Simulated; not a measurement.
Results of a calculation; reference values are marked as such.
Problem. Bh XV, 93 electrons, occupied as [Rn] 5f7 (the NIST ground configuration). Code: a radial shooting solver on a logarithmic mesh with Libxc functionals. Model: scalar-relativistic Kohn-Sham, LB94 model potential, spin-polarised, spherical densities, finite nucleus; open shells are filled with parallel spins first (spin-orbit coupling, left out, can overturn this in heavy ions); Fermi nuclear charge, rms radius 5.97 fm (estimated from 0.836 A^(1/3) + 0.57 fm). Some entries of the table are withheld. Estimate them.

orbital,occ.,eigenvalue (eV),r(max) (bohr)
1s down,1,-170672.3,0.005931
1s up,1,-170672.3,0.005931
2s down,1,-34247.48,0.03743
2s up,1,-34247.40,0.03743
2p down,3,-26611.37,0.03386
2p up,3,-26611.31,0.03386
3s up,1,-9287.867,0.1076
3s down,1,-9287.324,0.1076
3p up,3,-7236.658,0.1146
3p down,3,-7235.872,0.1146
3d up,5,-5864.752,0.09462
3d down,5,-5864.218,0.09461
4s up,1,-2798.106,0.2384
4s down,1,-2796.653,0.2384
4p up,3,-2133.830,0.2631
4p down,3,-2133.002,0.2632
4d up,5,-1611.461,0.2656
4d down,5,-1610.727,0.2657
4f up,7,-1109.008,0.2245
4f down,7,-1107.803,0.2246
5s up,1,-907.4835,0.4762
5s down,1,-906.4709,0.4757
5p up,3,-685.1095,0.5394
5p down,3,-682.7073,0.5384
5d up,5,-495.4399,(1)
5d down,5,-491.9711,(2)
6s up,1,-359.3614,0.9229
6s down,1,-354.3888,0.9227
5f up,7,-316.2683,(3)
5f down,0,-312.0379,(4)
6p up,3,-287.7775,1.072
6p down,3,-283.7185,1.076

Solution. 
(1) 5d up r(max) (bohr): 0.5925
(2) 5d down r(max) (bohr): 0.5907
(3) 5f up r(max) (bohr): 0.6545
(4) 5f down r(max) (bohr): 0.6507

The run behind this took 0.4 s of wall time on one thread (processor not recorded).
